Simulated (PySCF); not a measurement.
Isomers of C5H8N2O2Si, mass 156.036 u with the commonest isotopes. Level of theory: PBE0/pcSseg-1 in PySCF (dipole) on a GFN2-xTB geometry, gas phase. One conformer each, none proved a minimum here; rigid rotors.

Question: Order these by rotational constant C, largest first.
A. `[H]/[N:4]=[CH:3]\[C:2](=[CH2:1])[O:5][Si@H:6]([C:7]#[N:8])[O:9][CH3:10]` with C1–C2–C3–N4 179°, C1–C2–O5–Si6 115°, C2–O5–Si6–C7 -155°, O5–Si6–O9–C10 168°
B. `[CH2:1]=[CH:2][c:3]1[n:4][c:5]([O:6][CH2:7][SiH3:8])[n:9][o:10]1` with C1–C2–C3–N4 -179°, N4–C5–O6–C7 180°, C5–O6–C7–Si8 180°
C. `[CH3:1]/[C:2]([C:3]#[N:4])=[N:5]/[SiH2:6][CH2:7][C:8](=[O:9])[OH:10]` with C2–N5–Si6–C7 127°, N5–Si6–C7–C8 166°, Si6–C7–C8–O9 -89°, C7–C8–O10–H -177°
D. `[CH2:1]=[CH:2][c:3]1[n:4][c:5]([CH2:6][O:7][SiH3:8])[n:9][o:10]1` with C1–C2–C3–N4 2°, N4–C5–C6–O7 -41°, C5–C6–O7–Si8 33°
E. `[CH3:1][O:2][C:3](=[O:4])[c:5]1[cH:6][n:7][cH:8][n:9]1[SiH3:10]` with C1–O2–C3–O4 0°, O2–C3–C5–C6 0°
F. `[H]/[N:7]=[CH:6]/[C:5]([O:4][SiH2:3][O:2][CH3:1])=[CH:8]/[C:9]#[N:10]` with C1–O2–Si3–O4 -178°, O2–Si3–O4–C5 -53°, Si3–O4–C5–C6 55°, O4–C5–C6–N7 179°
G. `[N:1]#[C:2][CH2:3][C@@H:4]1[CH2:5][Si@@H:6]([C:7]([NH2:8])=[O:9])[O:10]1` with C2–C3–C4–C5 -68°, C5–Si6–C7–N8 72°, Si6–C7–N8–H 8° and 177°, C3–C4–C5–Si6 -108°, C4–C5–Si6–C7 -116°, C5–Si6–O10–C4 8°, C3–C4–O10–Si6 110°

Answer: E (650.4 MHz), D (602.3 MHz), A (574.6 MHz), F (504.5 MHz), G (487.1 MHz), C (432.2 MHz), B (413.8 MHz).

Question: Order these by out-of-plane moment Σ m c² = (Ia + Ib − Ic)/2, largest first.
A. `[CH3:1]/[C:2]([C:3]#[N:4])=[N:5]/[SiH2:6][CH2:7][C:8](=[O:9])[OH:10]` with C2–N5–Si6–C7 127°, N5–Si6–C7–C8 166°, Si6–C7–C8–O9 -89°, C7–C8–O10–H -177°
B. `[CH2:1]=[CH:2][c:3]1[n:4][c:5]([O:6][CH2:7][SiH3:8])[n:9][o:10]1` with C1–C2–C3–N4 -179°, N4–C5–O6–C7 180°, C5–O6–C7–Si8 180°
C. `[CH3:1][O:2][Si@H:3]([CH:4]=[O:5])/[N:6]=[C:7](/[CH3:8])[C:9]#[N:10]` with C1–O2–Si3–C4 -52°, O2–Si3–C4–O5 30°, O2–Si3–N6–C7 -2°
D. `[CH3:1][O:2][C:3](=[O:4])[c:5]1[cH:6][n:7][cH:8][n:9]1[SiH3:10]` with C1–O2–C3–O4 0°, O2–C3–C5–C6 0°
E. `[CH2:1]=[CH:2][CH2:3][c:4]1[n:5][c:6]([O:7][SiH3:8])[n:9][o:10]1` with C1–C2–C3–C4 116°, C2–C3–C4–N5 86°, N5–C6–O7–Si8 0°
F. `[CH2:1]=[CH:2][c:3]1[n:4][c:5]([CH2:6][O:7][SiH3:8])[n:9][o:10]1` with C1–C2–C3–N4 2°, N4–C5–C6–O7 -41°, C5–C6–O7–Si8 33°
G. `[H]/[N:4]=[CH:3]\[C:2](=[CH2:1])[O:5][Si@H:6]([C:7]#[N:8])[O:9][CH3:10]` with C1–C2–C3–N4 179°, C1–C2–O5–Si6 115°, C2–O5–Si6–C7 -155°, O5–Si6–O9–C10 168°
H. `[N:1]#[C:2][CH2:3][C@@H:4]1[CH2:5][Si@@H:6]([C:7]([NH2:8])=[O:9])[O:10]1` with C2–C3–C4–C5 -68°, C5–Si6–C7–N8 72°, Si6–C7–N8–H 8° and 177°, C3–C4–C5–Si6 -108°, C4–C5–Si6–C7 -116°, C5–Si6–O10–C4 8°, C3–C4–O10–Si6 110°
I. `[H]/[N:7]=[CH:6]/[C:5]([O:4][SiH2:3][O:2][CH3:1])=[CH:8]/[C:9]#[N:10]` with C1–O2–Si3–O4 -178°, O2–Si3–O4–C5 -53°, Si3–O4–C5–C6 55°, O4–C5–C6–N7 179°

Answer: H (49.80 u·Å²), C (46.94 u·Å²), A (38.97 u·Å²), E (36.99 u·Å²), G (19.45 u·Å²), F (13.48 u·Å²), I (11.82 u·Å²), D (4.86 u·Å²), B (4.48 u·Å²).

Question: Order these by radius of gyration √(Σ m r²/M), largest first.
A. `[N:1]#[C:2][CH2:3][C@@H:4]1[CH2:5][Si@@H:6]([C:7]([NH2:8])=[O:9])[O:10]1` with C2–C3–C4–C5 -68°, C5–Si6–C7–N8 72°, Si6–C7–N8–H 8° and 177°, C3–C4–C5–Si6 -108°, C4–C5–Si6–C7 -116°, C5–Si6–O10–C4 8°, C3–C4–O10–Si6 110°
B. `[CH2:1]=[CH:2][c:3]1[n:4][c:5]([O:6][CH2:7][SiH3:8])[n:9][o:10]1` with C1–C2–C3–N4 -179°, N4–C5–O6–C7 180°, C5–O6–C7–Si8 180°
C. `[H]/[N:4]=[CH:3]\[C:2](=[CH2:1])[O:5][Si@H:6]([C:7]#[N:8])[O:9][CH3:10]` with C1–C2–C3–N4 179°, C1–C2–O5–Si6 115°, C2–O5–Si6–C7 -155°, O5–Si6–O9–C10 168°
D. `[H]/[N:7]=[CH:6]/[C:5]([O:4][SiH2:3][O:2][CH3:1])=[CH:8]/[C:9]#[N:10]` with C1–O2–Si3–O4 -178°, O2–Si3–O4–C5 -53°, Si3–O4–C5–C6 55°, O4–C5–C6–N7 179°
E. `[CH3:1][O:2][C:3](=[O:4])[c:5]1[cH:6][n:7][cH:8][n:9]1[SiH3:10]` with C1–O2–C3–O4 0°, O2–C3–C5–C6 0°
F. `[CH2:1]=[CH:2][c:3]1[n:4][c:5]([CH2:6][O:7][SiH3:8])[n:9][o:10]1` with C1–C2–C3–N4 2°, N4–C5–C6–O7 -41°, C5–C6–O7–Si8 33°

Answer: B (2.803 Å), A (2.640 Å), D (2.549 Å), C (2.400 Å), F (2.337 Å), E (2.238 Å).

```json
{"SMILES": "C=Cc1nc(OC[SiH3])no1", "point group": "–", "Ia (u·Å²)": "82.49", "Ib (u·Å²)": "1147.83", "Ic (u·Å²)": "1221.38", "κ": "-0.99", "μa (D)": "0.80", "μb (D)": "0.37", "μc (D)": "0.02"}
{"SMILES": "[H]/N=C\\C(=C)O[Si@H](C#N)OC", "point group": "C1", "Ia (u·Å²)": "313.41", "Ib (u·Å²)": "604.96", "Ic (u·Å²)": "879.48", "κ": "-0.50", "μa (D)": "0.57", "μb (D)": "0.91", "μc (D)": "2.21"}
{"SMILES": "COC(=O)c1cncn1[SiH3]", "point group": "Cs", "Ia (u·Å²)": "279.55", "Ib (u·Å²)": "507.16", "Ic (u·Å²)": "776.99", "κ": "-0.40", "μa (D)": "2.56", "μb (D)": "1.11", "μc (D)": "0.00"}
{"SMILES": "N#CC[C@@H]1C[Si@@H](C(N)=O)O1", "point group": "C1", "Ia (u·Å²)": "130.13", "Ib (u·Å²)": "1007.07", "Ic (u·Å²)": "1037.59", "κ": "-0.99", "μa (D)": "1.48", "μb (D)": "2.89", "μc (D)": "0.12"}
{"SMILES": "C=Cc1nc(CO[SiH3])no1", "point group": "C1", "Ia (u·Å²)": "279.09", "Ib (u·Å²)": "586.94", "Ic (u·Å²)": "839.08", "κ": "-0.57", "μa (D)": "2.30", "μb (D)": "1.76", "μc (D)": "0.82"}
{"SMILES": "[H]/N=C/C(=C/C#N)O[SiH2]OC", "point group": "C1", "Ia (u·Å²)": "303.80", "Ib (u·Å²)": "721.63", "Ic (u·Å²)": "1001.80", "κ": "-0.66", "μa (D)": "6.54", "μb (D)": "2.79", "μc (D)": "0.35"}
{"SMILES": "C/C(C#N)=N/[SiH2]CC(=O)O", "point group": "C1", "Ia (u·Å²)": "191.50", "Ib (u·Å²)": "1055.70", "Ic (u·Å²)": "1169.26", "κ": "-0.96", "μa (D)": "1.20", "μb (D)": "1.14", "μc (D)": "1.19"}
{"SMILES": "C=CCc1nc(O[SiH3])no1", "point group": "C1", "Ia (u·Å²)": "184.06", "Ib (u·Å²)": "876.33", "Ic (u·Å²)": "986.41", "κ": "-0.94", "μa (D)": "1.21", "μb (D)": "2.89", "μc (D)": "0.98"}
{"SMILES": "CO[Si@H](C=O)/N=C(/C)C#N", "point group": "C1", "Ia (u·Å²)": "299.49", "Ib (u·Å²)": "658.72", "Ic (u·Å²)": "864.33", "κ": "-0.67", "μa (D)": "1.14", "μb (D)": "2.00", "μc (D)": "1.16"}
```

Run times: 9 timed runs behind this (PBE0/pcSseg-1 NMR shielding; inputs of 18 atoms) took 41 s to 2.3 min of wall time each (median 81 s), on one thread of various Arm Neoverse and Intel Xeon processors. The hosts were shared, so the times are rough.
